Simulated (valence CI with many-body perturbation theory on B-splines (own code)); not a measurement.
**E1 line list for Bk16+**

Computed by configuration interaction combined with many-body perturbation theory (CI+MBPT): three valence electrons over a frozen Dirac-Fock core [Xe] 4f14 5d10, a basis of 8 s, 8 p, 9 d, 9 f, 6 g, 3 h, 2 i functions for each j, with the one-electron correlation potential Σ1, the two-electron term Σ2, the three-electron term Σ3, Breit, model QED; selected CI, second order for the rest (own B-spline code, finite nucleus).

No measured spectrum was set against this ion. As an estimate, terms of the open shell hold to a few per cent of their energy, and close levels can change places; configurations with another count of f electrons can be misplaced by thousands of cm⁻¹. Core correlation moves these levels by up to 16000 cm⁻¹, and in measured spectra 5 to 20 % of such shifts remained as error; rates that hang on mixing are uncertain with them. The lowest computed level is not the ground level that NIST lists (2F°5/2, for many ions itself from theory).

Lines 51 to 100 of 219 in falling wavelength, among levels below 489050 cm⁻¹, chosen from the strongest by gf and those to the six lowest levels. Wavelengths and rates use the calculated energies, so an error of 5000 cm⁻¹ moves a line at 46.23 nm by 2.3 % and its rate by three times that or more. Electric multipoles are in the length gauge, E1 and E2 with the static RPA response of the core. Weak lines are less certain than strong ones. Lines between different terms over intervals too small for the method are left out, as are lines whose strength nearly cancels. Where a level lies close to another of its J and parity, the split of strength between their lines is uncertain. The highest levels of a list are the least certain.

Levels are named by their leading jj configuration (3d3/2^4 stands for four electrons in 3d with j = 3/2), which in mixed levels can hold well under half, so a name can repeat and another be missing. Letters in brackets count levels of one name in rising energy.

```tsv
λ vac (nm)	Upper	Lower	A (s⁻¹)	S (a.u.) with core polarisation	S without
46.23	(5f5/2 5f7/2 6p1/2) J=7/2 [a]	(5f5/2 5f7/2 6s) J=5/2 [a]	8.06e+08	3.14e-01	4.63e-01
46.15	(5f5/2 5f7/2 6p1/2) J=11/2	(5f5/2 5f7/2 6s) J=9/2 [b]	2.93e+08	1.71e-01	2.51e-01
46.09	(5f5/2 6s 6p1/2) J=7/2	(5f5/2 6s^2) J=5/2	1.43e+09	5.53e-01	8.22e-01
46.09	(5f5/2 5f7/2 6p1/2) J=9/2 [b]	(5f5/2 5f7/2 6s) J=7/2 [b]	1.91e+08	9.22e-02	1.37e-01
46.08	(5f5/2 6s 6p3/2) J=3/2 [a]	(6s^2 6p3/2) J=3/2	5.52e+07	1.07e-02	1.64e-02
45.93	(5f5/2^2 6s) J=5/2	(5f7/2 6s^2) J=7/2	1.03e+07	2.96e-03	4.47e-03
45.91	(5f5/2 6s 6p1/2) J=3/2	(5f5/2 6s^2) J=5/2	1.45e+09	2.76e-01	4.13e-01
45.63	(5f5/2^2 6p1/2) J=5/2	(5f5/2^2 6s) J=3/2	2.97e+08	8.35e-02	1.22e-01
45.54	(5f5/2^2 6s) J=7/2	(5f5/2 6s^2) J=5/2	4.12e+08	1.54e-01	2.28e-01
45.52	(5f5/2 5f7/2 6p1/2) J=5/2	(5f5/2 5f7/2 6s) J=5/2 [a]	1.04e+09	2.91e-01	4.29e-01
45.48	(5f5/2 5f7/2 6p1/2) J=9/2 [a]	(5f5/2 5f7/2 6s) J=9/2 [b]	6.57e+07	3.05e-02	4.51e-02
45.41	(5f5/2^2 6p1/2) J=9/2	(5f7/2 6s 6p1/2) J=7/2 [a]	1.14e+08	5.28e-02	7.74e-02
45.40	(5f5/2 5f7/2 6p1/2) J=7/2 [a]	(5f5/2 5f7/2 6s) J=9/2 [b]	6.50e+08	2.40e-01	3.54e-01
45.37	(5f5/2 5f7/2 6p1/2) J=11/2	(5f5/2 5f7/2 6s) J=9/2 [a]	1.15e+09	6.37e-01	9.35e-01
45.22	(5f5/2 6s 6p3/2) J=1/2	(6s^2 6p3/2) J=3/2	2.40e+06	2.19e-04	3.32e-04
45.17	(5f5/2 6s 6p1/2) J=5/2 [b]	(5f5/2 6s^2) J=5/2	2.13e+09	5.81e-01	8.66e-01
45.14	(5f5/2 5f7/2 6p1/2) J=7/2 [b]	(5f5/2 5f7/2 6s) J=5/2 [a]	8.75e+07	3.18e-02	4.66e-02
45.11	(5f5/2^2 6p1/2) J=3/2	(5f5/2^2 6s) J=5/2	1.82e+09	3.30e-01	4.89e-01
45.04	(5f5/2^2 6p1/2) J=9/2	(5f5/2^2 6s) J=9/2	1.85e+09	8.33e-01	1.23e+00
45.00	(6s 6p1/2 6p3/2) J=5/2	(6s^2 6p3/2) J=3/2	1.67e+09	4.51e-01	6.93e-01
44.89	(5f5/2^2 5f7/2) J=11/2	(5f5/2 5f7/2 6s) J=9/2 [b]	1.54e+08	8.28e-02	1.22e-01
44.76	(5f5/2 6p1/2^2) J=5/2	(5f5/2 5f7/2 6s) J=7/2 [a]	3.28e+08	8.71e-02	1.29e-01
44.72	(5f5/2 5f7/2 6p1/2) J=9/2 [a]	(5f5/2 5f7/2 6s) J=9/2 [a]	9.24e+08	4.08e-01	6.01e-01
44.72	(5f7/2 6s 6p1/2) J=7/2 [b]	(5f7/2 6s^2) J=7/2	1.73e+09	6.11e-01	9.12e-01
44.57	(5f5/2 5f7/2 6p1/2) J=9/2 [b]	(5f5/2 5f7/2 6s) J=9/2 [b]	9.71e+08	4.24e-01	6.24e-01
44.54	(5f5/2^2 6p1/2) J=3/2	(5f5/2^2 6s) J=3/2	6.30e+08	1.10e-01	1.61e-01
44.50	(5f5/2^2 5f7/2) J=11/2	(5f7/2^2 6s) J=13/2	6.98e+07	3.64e-02	5.39e-02
44.43	(5f5/2 5f7/2 6s) J=7/2 [a]	(5f7/2 6s^2) J=7/2	7.27e+07	2.52e-02	3.75e-02
44.35	(5f7/2 6s 6p1/2) J=5/2	(5f7/2 6s^2) J=7/2	1.81e+09	4.67e-01	6.97e-01
44.21	(5f7/2 6s 6p1/2) J=7/2 [a]	(5f5/2 6s^2) J=5/2	4.68e+08	1.60e-01	2.38e-01
44.15	(5f5/2^2 6p1/2) J=5/2	(5f7/2 6s 6p1/2) J=7/2 [a]	3.23e+08	8.23e-02	1.23e-01
44.15	(5f5/2^2 5f7/2) J=11/2	(5f5/2 5f7/2 6s) J=9/2 [a]	5.56e+08	2.83e-01	4.16e-01
44.08	(5f5/2^2 6p1/2) J=9/2	(5f5/2^2 6s) J=7/2	2.63e+09	1.11e+00	1.64e+00
44.07	(5f5/2 6s 6p1/2) J=3/2	(6s^2 6p1/2) J=1/2	2.50e+07	4.22e-03	5.89e-03
43.92	(5f5/2 5f7/2 6p1/2) J=7/2 [a]	(5f5/2 5f7/2 6s) J=7/2 [a]	1.18e+09	3.96e-01	5.82e-01
43.91	(6s 6p1/2^2) J=1/2	(6s^2 6p1/2) J=1/2	4.04e+09	3.38e-01	5.08e-01
43.84	(5f5/2 5f7/2 6p1/2) J=9/2 [b]	(5f5/2 5f7/2 6s) J=9/2 [a]	1.72e+08	7.16e-02	1.06e-01
43.71	(5f5/2 5f7/2 6p1/2) J=9/2 [a]	(5f7/2 6s 6p1/2) J=7/2 [b]	4.55e+08	1.87e-01	2.76e-01
43.71	(5f5/2 5f7/2 6s) J=9/2 [a]	(5f7/2 6s^2) J=7/2	5.30e+08	2.18e-01	3.25e-01
43.64	(5f5/2 5f7/2 6p1/2) J=7/2 [a]	(5f7/2 6s 6p1/2) J=7/2 [b]	9.41e+08	3.09e-01	4.57e-01
43.64	(5f5/2 5f7/2 6p1/2) J=7/2 [b]	(5f5/2 5f7/2 6s) J=9/2 [a]	1.64e+08	5.38e-02	8.02e-02
43.58	(5f5/2^2 6p1/2) J=9/2	(5f5/2 6s 6p1/2) J=7/2	6.50e+08	2.65e-01	3.88e-01
43.50	(5f5/2 5f7/2 6p1/2) J=11/2	(5f5/2 5f7/2 6s) J=11/2 [a]	1.73e+09	8.42e-01	1.24e+00
43.33	(5f5/2 6p1/2^2) J=5/2	(5f5/2^2 6s) J=5/2	2.59e+09	6.25e-01	9.23e-01
43.29	(5f5/2 5f7/2 6p1/2) J=5/2	(5f5/2 5f7/2 6s) J=7/2 [a]	3.04e+09	7.31e-01	1.08e+00
43.24	(5f5/2^2 6p1/2) J=5/2	(5f5/2 6s 6p1/2) J=5/2 [b]	2.81e+09	6.74e-01	1.00e+00
43.14	(5f5/2 5f7/2 6p1/2) J=9/2 [b]	(5f5/2 5f7/2 6s) J=7/2 [a]	1.01e+08	4.01e-02	5.93e-02
43.02	(5f5/2 5f7/2 6p1/2) J=7/2 [b]	(5f7/2 6s 6p1/2) J=5/2	1.74e+09	5.47e-01	8.08e-01
43.01	(5f5/2 5f7/2 6s) J=9/2 [b]	(5f7/2 6s^2) J=7/2	4.76e+08	1.87e-01	2.77e-01
42.95	(5f5/2 5f7/2 6p1/2) J=7/2 [b]	(5f5/2 5f7/2 6s) J=7/2 [a]	9.65e+08	3.02e-01	4.46e-01
```

Cost: the calculation behind this took 3.8 min of wall time on one thread of Arm Neoverse V1. The host was shared, so the time is rough.
